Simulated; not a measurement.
`F[SiH2]C[SiH](F)F` + `[SiH3]N[SiH3]` → `F[SiH2]N([SiH3])[SiH3]` + `C[SiH](F)F` at 600 K and 1 bar (ligand exchange at the Si–C bond).

Calculated with an electronic-structure code (gas phase, PBE0-D4/def2-TZVP geometries, no zero-point term in ΔE). CCSD(T)/CBS is the MP2 limit (def2-TZVPP, def2-QZVPP) plus CCSD(T) − MP2 in def2-TZVPP, frozen cores. This one scheme is used for every species. Each species was taken in one conformer, which may not be the lowest.

| species | CCSD(T)/CBS energy (Eh) | H − E (kJ/mol) | S (J/(mol·K)) |
| --- | --- | --- | --- |
| `F[SiH2]C[SiH](F)F` | -918.82142 | 234.9 | 497.8 |
| `[SiH3]N[SiH3]` | -637.10515 | 230.1 | 420.6 |
| `F[SiH2]N([SiH3])[SiH3]` | -1026.67748 | 282.6 | 515.0 |
| `C[SiH](F)F` | -529.27654 | 182.8 | 377.1 |

H − E and S are ideal-gas, rigid-rotor, harmonic terms from PBE0-D4/def2-TZVP, for one conformer and one mirror image of each species. 1 Eh = 2625.50 kJ/mol, R = 8.31446 J/(mol·K).

By hand: ΔE, ΔH, ΔS and ΔG.

ΔE = (-1026.67748) + (-529.27654) − (-918.82142) − (-637.10515) = -0.02745 Eh = -72.1 kJ/mol. Δ(H − E) = 282.6 + 182.8 − 234.9 − 230.1 = 0.4, so ΔH = -71.7 kJ/mol. ΔS = 515.0 + 377.1 − 497.8 − 420.6 = -26.3 J/(mol·K). ΔG = -71.7 − 600 × (-26.3)/1000 = -55.9 kJ/mol.

By hand: the equilibrium constant, and the temperature at which ΔG would vanish if ΔH and ΔS stayed fixed.

log₁₀ K = −ΔG/(RT ln 10) = 4.9. ΔG = 0 at ΔH/ΔS = 2726 K, far beyond where these terms or the molecules hold.

ΔH outweighs TΔS. A doubt of 5 kJ/mol in ΔE shifts log₁₀ K by 0.4 here. Other conformers and mirror images would add mixing entropy, several J/(mol·K) or more a flexible species. Modes under 60 cm⁻¹, often nearly free rotors, make the harmonic entropy too high. These are equilibria of isolated gas molecules and say nothing of rates. Largest T1 diagnostic: 0.012 (customary marks: 0.02 for closed shells, 0.045 for open ones).

Wall-clock times of runs on species here (8 to 13 atoms): PBE0-D4/def2-TZVPP single point (4 runs), 3.1 to 4.5 s each; MP2/def2-QZVPP single point (3 runs), 13 to 29 s each; PBE0-D4/def2-TZVP relaxation (4 runs), 25 s to 2.8 min each; PBE0-D4/def2-TZVP vibrational analysis (4 runs), 2.1 to 3.6 min each. They ran on 2 to 4 threads of various AMD EPYC, Arm Neoverse and Intel Xeon processors (where recorded). Some hosts were shared, so the times are rough. The program was a development build.
